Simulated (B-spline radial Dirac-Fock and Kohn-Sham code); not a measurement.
Ionisation of each subshell: Lr¹⁹⁺

System: lawrencium as Lr¹⁹⁺, [Xe] 4f14 5d10 5f4 6s2; nuclear rms radius 5.9465 fm (A = 266).

The run's input, task.json:

```json
{"items": [{
  "Z": 103,
  "q": 19,
  "cfg": [[1, 0, 2], [2, 0, 2], [2, 1, 6], [3, 0, 2], [3, 1, 6], [3, 2, 10], [4, 0, 2], [4, 1, 6], [4, 2, 10], [4, 3, 14], [5, 0, 2], [5, 1, 6], [5, 2, 10], [5, 3, 4], [6, 0, 2]],
  "A": 266,
  "rrms": 5.9465,
  "do": ["binding"]
}]}
```

Launch: `python xray_run.py task.json out`

Calculated with a radial B-spline solver, using Dirac-Fock (average of configuration) total-energy differences with a finite nucleus, the Breit interaction including its frequency dependence, and self-energy and vacuum-polarisation corrections. The model has no electron correlation. Energies are counted from the vacuum level.

All terms are in eV, carry their sign (relaxation lowers the binding energy) and add up to the binding energy; ⟨r⟩ is the mean radius of the orbital in the initial state.

```tsv
subshell	−ε (Koopmans)	relaxation	Gaunt	retardation	QED	binding energy	⟨r⟩ (bohr)
K	154616.9	-108.20	-796.29	77.60	-385.74	153404.3	0.011
L1	30765.7	-61.02	-103.81	8.53	-69.00	30540.4	0.047
L2	29786.3	-67.92	-172.80	14.55	-9.80	29550.3	0.037
L3	22950.8	-58.98	-101.78	25.96	-9.89	22806.1	0.049
M1	8452.0	-31.71	-21.88	1.93	-16.05	8384.3	0.123
M2	8000.5	-33.67	-35.65	2.36	-2.76	7930.8	0.115
M3	6365.8	-28.87	-20.48	5.49	-2.80	6319.2	0.136
M4	5673.5	-33.00	-15.71	1.62	1.01	5627.5	0.117
M5	5369.3	-31.52	-11.19	1.77	0.30	5328.6	0.123
N1	2649.4	-12.21	-5.56	0.51	-4.44	2627.7	0.265
N2	2436.7	-12.54	-9.04	0.57	-0.65	2415.0	0.262
N3	1980.6	-10.23	-4.72	1.42	-0.70	1966.4	0.300
N4	1649.0	-10.74	-3.00	0.27	0.32	1635.9	0.293
N5	1569.0	-10.11	-1.87	0.32	0.14	1557.5	0.304
N6	1132.2	-11.40	-0.37	-0.08	0.33	1120.7	0.285
N7	1109.9	-11.06	0.15	-0.07	0.25	1099.1	0.291
O1	950.2	-3.02	-1.52	0.14	-1.24	944.6	0.532
O2	856.6	-2.93	-2.37	0.14	-0.15	851.3	0.545
O3	730.7	-2.15	-1.19	0.39	-0.17	727.6	0.615
O4	588.5	-1.94	-0.62	0.06	0.10	586.1	0.651
O5	568.5	-1.74	-0.36	0.08	0.06	566.6	0.672
O6,7	405.4	-1.22	0.08	-0.01	0.08	404.3	0.763
P1	427.0	-0.47	-0.50	0.04	-0.41	425.7	0.992
```

For the deepest level, K (1s), the Breit terms make up -0.468 % of the binding energy, QED -0.251 % and orbital relaxation -0.071 %.

Spin-orbit splittings: 2p 6744.2 eV, 3p 1611.6 eV, 3d 298.8 eV, 4p 448.7 eV, 4d 78.36 eV, 4f 21.55 eV, 5p 123.7 eV, 5d 19.48 eV.

Going to the tabulated ground configuration of the next ion removes an electron from O6,7 (5f), computed at 404.3 eV. NIST lists 431 ± 21 eV as the ionisation energy of this species (theoretical), +26.69 eV from the computed value. Where a p, d or f shell is open in either ion the computed value averages over both j values and all terms, while the table refers to the lowest levels; that difference holds spin-orbit splitting (largest in heavy or highly charged ions), term energies where several electrons share open shells, and correlation, and it can reach 10 % or more.
